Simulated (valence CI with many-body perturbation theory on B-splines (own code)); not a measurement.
E1 line list for At⁷⁸⁺

Calculated by configuration interaction combined with many-body perturbation theory (CI+MBPT): five valence electrons over a frozen Dirac-Fock core [He], radial functions for each j: 9 s, 9 p, 8 d, 6 f, 3 g, 1 h, with the one-electron correlation potential Σ1, the two-electron term Σ2, the three-electron term Σ3, Breit, model QED; selected CI, second order for the rest (own B-spline code, finite nucleus).

The last digits are not significant, and no measured levels were compared; by estimate large intervals hold to a few tenths of a per cent, small ones and those within an open d or f shell to about a per cent. Among the levels kept, up to 1200 cm⁻¹ of a level comes from second order outside the variational space, and about a tenth of that is noise between levels of different J, which matters for small intervals.

Lines 101 to 150 of 259 in falling wavelength, among levels below 128820 × 10³ cm⁻¹, chosen from the strongest by gf and those to the six lowest levels. Wavelengths and rates use the calculated energies. Electric multipoles are in the length gauge, E1 and E2 with the static RPA response of the core. Weak lines are less certain than strong ones. Lines between different terms over intervals too small for the method are left out, as are lines whose strength nearly cancels. The highest levels of a list are the least certain.

Levels are named by their leading jj configuration (3d3/2^4 stands for four electrons in 3d with j = 3/2), which in mixed levels can hold well under half, so a name can repeat and another be missing. Letters in brackets count levels of one name in rising energy.

```csv
λ vac (Å),Upper,Lower,A (s⁻¹),S (a.u.)
3.869,(2s 2p3/2^4) J=1/2,(2s^2 2p3/2^3) J=3/2,8.03e+13,4.59e-03
3.868,(2s 2p1/2^2 2p3/2 3d3/2) J=5/2 [b],(2s^2 2p1/2^2 3d3/2) J=3/2,4.51e+13,7.74e-03
3.868,(2s 2p1/2^2 2p3/2 3p1/2) J=1/2,(2s^2 2p1/2^2 3p1/2) J=1/2,5.27e+13,3.01e-03
3.867,(2s 2p1/2^2 2p3/2 3s) J=1/2,(2s^2 2p1/2^2 3s) J=1/2,5.23e+13,2.99e-03
3.866,(2s 2p1/2^2 2p3/2 3p1/2) J=3/2 [b],(2s^2 2p1/2^2 3p1/2) J=1/2,5.15e+13,5.88e-03
3.855,(2s 2p1/2^2 2p3/2 3p3/2) J=3/2 [b],(2s^2 2p1/2^2 3p3/2) J=3/2,5.01e+13,5.66e-03
3.854,(2s 2p1/2^2 2p3/2 3d3/2) J=1/2 [b],(2s^2 2p1/2^2 3d3/2) J=3/2,5.38e+13,3.04e-03
3.853,(2s 2p1/2^2 2p3/2 3s) J=3/2 [b],(2s^2 2p1/2^2 3s) J=1/2,4.86e+13,5.48e-03
3.848,(2s 2p1/2^2 2p3/2 3p3/2) J=1/2 [b],(2s^2 2p1/2^2 3p3/2) J=3/2,4.98e+13,2.80e-03
3.823,(2s 2p1/2^2 2p3/2^2) J=1/2,(2s^2 2p1/2^2 2p3/2) J=3/2,4.18e+13,2.31e-03
3.822,(2s 2p1/2^2 2p3/2^2) J=3/2,(2s^2 2p1/2^2 2p3/2) J=3/2,7.96e+13,8.77e-03
3.802,(2s 2p1/2 2p3/2^3) J=3/2 [b],(2s^2 2p1/2 2p3/2^2) J=5/2,6.70e+13,7.27e-03
3.783,(2s 2p1/2 2p3/2^3) J=1/2,(2s^2 2p1/2 2p3/2^2) J=3/2,6.94e+13,3.71e-03
3.776,(2s 2p1/2 2p3/2^3) J=3/2 [b],(2s^2 2p1/2 2p3/2^2) J=3/2,3.25e+12,3.45e-04
3.725,(2p1/2^2 2p3/2^3) J=3/2,(2s 2p1/2^2 2p3/2^2) J=5/2,2.12e+13,2.17e-03
2.128,(2s 2p1/2 2p3/2^3) J=3/2 [a],(2s^2 2p1/2^2 2p3/2) J=3/2,3.78e+10,7.20e-07
2.112,(2s 2p1/2 2p3/2^3) J=5/2,(2s^2 2p1/2^2 2p3/2) J=3/2,4.47e+09,1.25e-07
2.082,(2s 2p1/2 2p3/2^3) J=1/2,(2s^2 2p1/2^2 2p3/2) J=3/2,1.73e+11,1.54e-06
2.080,(2s 2p1/2 2p3/2^3) J=3/2 [b],(2s^2 2p1/2^2 2p3/2) J=3/2,9.75e+10,1.73e-06
2.073,(2s 2p3/2^4) J=1/2,(2s^2 2p1/2 2p3/2^2) J=3/2,2.27e+11,1.99e-06
1.461,(2s^2 2p1/2^2 3p1/2) J=1/2,(2s 2p1/2^2 2p3/2^2) J=1/2,6.54e+10,2.01e-07
1.404,(2s^2 2p1/2^2 3s) J=1/2,(2s^2 2p1/2 2p3/2^2) J=1/2,1.57e+10,4.30e-08
1.334,(2s^2 2p1/2^2 3p3/2) J=3/2,(2s 2p1/2^2 2p3/2^2) J=1/2,2.22e+10,1.04e-07
1.316,(2s^2 2p1/2^2 3p3/2) J=3/2,(2s 2p1/2^2 2p3/2^2) J=5/2,1.25e+11,5.61e-07
1.256,(2s^2 2p1/2^2 3d3/2) J=3/2,(2s^2 2p1/2 2p3/2^2) J=1/2,2.64e+10,1.03e-07
1.244,(2s^2 2p1/2^2 3d3/2) J=3/2,(2s^2 2p1/2 2p3/2^2) J=3/2,6.18e+10,2.35e-07
1.222,(2s^2 2p1/2^2 3d5/2) J=5/2,(2s^2 2p1/2 2p3/2^2) J=5/2,7.18e+09,3.87e-08
1.108,(2s^2 2p1/2 2p3/2 3p1/2) J=3/2 [a],(2s 2p1/2^2 2p3/2^2) J=1/2,9.70e+10,2.60e-07
1.101,(2s^2 2p1/2 2p3/2 3p1/2) J=3/2 [b],(2s 2p1/2^2 2p3/2^2) J=1/2,9.44e+11,2.49e-06
1.095,(2s^2 2p1/2 2p3/2 3p1/2) J=3/2 [a],(2s 2p1/2^2 2p3/2^2) J=5/2,4.51e+10,1.17e-07
1.094,(2s^2 2p1/2 2p3/2 3p1/2) J=5/2,(2s 2p1/2^2 2p3/2^2) J=5/2,3.29e+11,1.27e-06
1.088,(2s^2 2p1/2 2p3/2 3p1/2) J=3/2 [b],(2s 2p1/2^2 2p3/2^2) J=5/2,1.19e+12,3.03e-06
1.080,(2s 2p1/2^2 2p3/2 3s) J=3/2 [a],(2s 2p1/2^2 2p3/2^2) J=1/2,1.54e+14,3.84e-04
1.075,(2s^2 2p1/2 2p3/2 3s) J=3/2 [a],(2s^2 2p1/2 2p3/2^2) J=1/2,1.28e+12,3.14e-06
1.074,(2s^2 2p1/2 2p3/2 3s) J=1/2,(2s^2 2p1/2 2p3/2^2) J=1/2,1.60e+14,1.96e-04
1.073,(2s 2p1/2^2 2p3/2 3s) J=1/2,(2s 2p1/2^2 2p3/2^2) J=3/2,3.86e+14,4.71e-04
1.073,(2s^2 2p1/2 2p3/2 3s) J=3/2 [b],(2s^2 2p1/2 2p3/2^2) J=1/2,1.58e+14,3.86e-04
1.072,(2s 2p1/2^2 2p3/2 3s) J=1/2,(2s 2p1/2^2 2p3/2^2) J=1/2,1.66e+14,2.02e-04
1.071,(2s 2p1/2^2 2p3/2 3s) J=3/2 [b],(2s 2p1/2^2 2p3/2^2) J=3/2,2.04e+14,4.96e-04
1.071,(2s 2p1/2^2 2p3/2 3s) J=3/2 [b],(2s 2p1/2^2 2p3/2^2) J=1/2,2.46e+11,5.96e-07
1.071,(2s 2p1/2^2 2p3/2 3s) J=5/2,(2s 2p1/2^2 2p3/2^2) J=5/2,2.21e+14,8.05e-04
1.069,(2s^2 2p1/2^2 3s) J=1/2,(2s^2 2p1/2^2 2p3/2) J=3/2,4.65e+14,5.60e-04
1.069,(2s^2 2p1/2 2p3/2 3s) J=3/2 [a],(2s^2 2p1/2 2p3/2^2) J=5/2,4.33e+13,1.04e-04
1.068,(2s 2p1/2^2 2p3/2 3s) J=3/2 [a],(2s 2p1/2^2 2p3/2^2) J=5/2,3.51e+14,8.44e-04
1.067,(2s^2 2p1/2 2p3/2 3s) J=5/2,(2s^2 2p1/2 2p3/2^2) J=5/2,2.21e+14,7.96e-04
1.067,(2s^2 2p1/2 2p3/2 3s) J=3/2 [a],(2s^2 2p1/2 2p3/2^2) J=3/2,1.97e+14,4.73e-04
1.066,(2s^2 2p1/2 2p3/2 3s) J=3/2 [b],(2s^2 2p1/2 2p3/2^2) J=5/2,3.35e+14,8.03e-04
1.066,(2s^2 2p1/2 2p3/2 3s) J=1/2,(2s^2 2p1/2 2p3/2^2) J=3/2,3.91e+14,4.68e-04
1.065,(2s^2 2p1/2 2p3/2 3s) J=5/2,(2s^2 2p1/2 2p3/2^2) J=3/2,1.56e+13,5.59e-05
1.064,(2s^2 2p1/2 2p3/2 3s) J=3/2 [b],(2s^2 2p1/2 2p3/2^2) J=3/2,5.85e+13,1.39e-04
```

Cost: the run behind this took 2.8 min on one thread of Arm Neoverse V1. The host was shared with other jobs, which can slow a run.
